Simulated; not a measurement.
Reactions of C2H6SeTe (`CC([SeH])[TeH]`).

Isolated molecules relaxed with PBE0-D4/def2-TZVP; ΔE leaves out vibrations. CCSD(T)/CBS adds triple-zeta CCSD(T) − MP2 to the extrapolated MP2 energy (def2 sets, frozen cores). This one scheme is used for every species, atoms too. DFT in def2-TZVPP. B3LYP here is the variant with VWN-RPA as its local correlation; programs differ in this. Open shells (•) are unrestricted, without spin–orbit coupling. Spin–orbit coupling would lower the free atoms: a little for C; clearly for Se; strongly for Te. Elements past krypton have def2 core potentials. For Ge, In, Se, Te outer-core shells are correlated without core-valence functions, so the limit isn't a true one: a few kJ/mol of doubt a bond, and 10 to 20 or more in all where bonds break to atoms. Scalar relativity is left out up to krypton. Each species was taken in one conformer, which may not be the lowest.

| reaction | CCSD(T)/CBS(def2) (kJ/mol) |
| --- | --- |
| `CC([SeH])[TeH]` + PH₃ → `P[TeH]` + `CC[SeH]` | -64 |
| `CC([SeH])[TeH]` + `[F][InH2]` → `[F][InH][SeH]` + `CC[TeH]` | -157 |
| `CC([SeH])[TeH]` → 2 C• + 6 H• + Se• + Te• | 3258 |
| `CC([SeH])[TeH]` + `[F][GeH]([F])[Cl]` → `[F][Ge]([F])([Cl])[SeH]` + `CC[TeH]` | ? |
| `CC([SeH])[TeH]` + H₂ → H₂Te + `CC[SeH]` | -49 |
| `CC([SeH])[TeH]` + CH₃NH₂ → `NC[TeH]` + `CC[SeH]` | 3 |
| `CC([SeH])[TeH]` + `[CH3][GeH3]` → `[GeH3][CH2][TeH]` + `CC[SeH]` | 3 |
| `CC([SeH])[TeH]` + H–F → `CC(F)[TeH]` + H₂Se | 51 |
| `CC([SeH])[TeH]` + H₂ → `CC[TeH]` + H₂Se | ? |
| `CC([SeH])[TeH]` + `CC#N` → `N#CC[SeH]` + `CC[TeH]` | ? |

Question: Fill in the missing values. (An estimate is asked.)

Answer: Computed: `CC([SeH])[TeH]` + `[F][GeH]([F])[Cl]` → `[F][Ge]([F])([Cl])[SeH]` + `CC[TeH]`: -95.8 kJ/mol; `CC([SeH])[TeH]` + H₂ → `CC[TeH]` + H₂Se: -58.8 kJ/mol; `CC([SeH])[TeH]` + `CC#N` → `N#CC[SeH]` + `CC[TeH]`: +25.4 kJ/mol.

Largest T1 diagnostic: 0.016, for `[F][InH2]`.

Wall-clock times of runs on species here (2 to 10 atoms): PBE0-D4/def2-TZVPP single point (20 runs), 0.05 to 8.5 s each on 2 to 4 threads; PBE0-D4/def2-TZVP relaxation (20 runs), 0.15 to 64 s each on 2 to 4 threads; CCSD(T)/def2-TZVPP single point (20 runs), 0.1 s to 5.9 min each on 2 to 4 threads, plus one NVIDIA H100 GPU for one of the runs; PBE0-D4/def2-TZVP vibrational analysis (19 runs), 0.15 s to 4.3 min each on 2 to 4 threads. They ran on various AMD EPYC, Arm Neoverse and Intel Xeon processors (where recorded). Some hosts and some GPUs were shared with other jobs. The program was a development build.
